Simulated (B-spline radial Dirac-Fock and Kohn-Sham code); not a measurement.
Energy-loss ionisation edge N3 (4p3/2) of Re

System: the Re atom, configuration [Xe] 4f14 5d5 6s2. Calculated with a radial finite-basis atomic code, using the first Born approximation with generalised oscillator strengths from a Dirac-Hartree-Slater potential (longitudinal and transverse terms; continuum final states only, so no white lines or fine structure). The edge is taken at 446.8 eV (tabulated value).

Edge shape dσ/dE in barn per eV:

| E − edge (eV) | 80 kV, 10 mrad | 80 kV, 20 mrad | 300 kV, 100 mrad |
| --- | --- | --- | --- |
| 1 | 10.9 | 16.7 | 14.1 |
| 3 | 11.1 | 17.0 | 14.3 |
| 6 | 11.4 | 17.2 | 14.4 |
| 10 | 11.5 | 17.3 | 14.5 |
| 15 | 11.5 | 17.3 | 14.6 |
| 20 | 11.4 | 17.1 | 14.6 |
| 30 | 10.9 | 16.4 | 14.3 |
| 40 | 10.3 | 15.7 | 13.8 |
| 50 | 9.79 | 15.0 | 13.3 |
| 65 | 9.11 | 14.1 | 12.6 |
| 80 | 8.53 | 13.3 | 12.0 |
| 100 | 7.81 | 12.3 | 11.3 |
| 125 | 7.00 | 11.3 | 10.7 |
| 150 | 6.30 | 10.3 | 10.1 |
| 200 | 5.13 | 8.67 | 9.28 |
| 250 | 4.19 | 7.29 | 8.51 |
| 300 | 3.45 | 6.16 | 7.76 |

For the first setting the maximum lies 15 eV above the edge. The intensity 300 eV above the edge is 30 % of the maximum.
